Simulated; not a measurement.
Values are calculated unless marked as measured or tabulated.
Neutral nobelium inside a hard spherical wall (all orbitals vanish at R), configuration held at [Rn] 5f14 7s2 and not refilled when levels cross. Level of theory: scalar-relativistic Kohn-Sham, r2SCAN, spin-unpolarised, spherical densities, finite nucleus; meta-GGA in the generalised Kohn-Sham scheme; Fermi nuclear charge, rms radius 5.9 fm (estimated from 0.836 A^(1/3) + 0.57 fm) (a radial shooting solver on a logarithmic mesh with Libxc functionals). Eigenvalues in eV, with the zero of energy where the potential of the charges vanishes at infinity; a dash marks a level that is unbound or too diffuse for the functional's potential to be trusted. A positive occupied level is held by the wall or, in an anion where self-interaction has pushed it up, behind a barrier. The pressure on the wall is -dE/dV.

R (bohr)  E (hartree)  kinetic (hartree)    e(6s)    e(6p)   e(5f)   e(7s)  e(7p, empty)  e(6d, empty)  pressure (GPa)
free      -36546.0950          45166.662  -65.158  -26.581  -6.046  -4.212        -0.511             -               0
10        -36546.0937          45166.678  -65.059  -26.483  -5.948  -4.136        -0.215         0.169          0.0337
6         -36546.0155          45167.144  -63.327  -24.805  -4.245  -2.193         4.110         2.291            5.17
4         -36545.3888          45170.001  -58.450  -20.319   0.728   7.768        21.835         9.239             132
3.5       -36544.7059          45173.085  -55.044  -17.106   4.407  16.575        35.670        14.441             387
2.5       -36538.5318          45199.311  -36.164    3.775  25.955  75.755        116.14        46.346            5590
1.5       -36462.6834          45472.247   99.253   180.22  146.39  496.67        608.81        280.78          256000

Cost: 7 timed runs behind this took 0.2 to 0.25 s of wall time each (median 0.21 s), on one thread (processor not recorded).
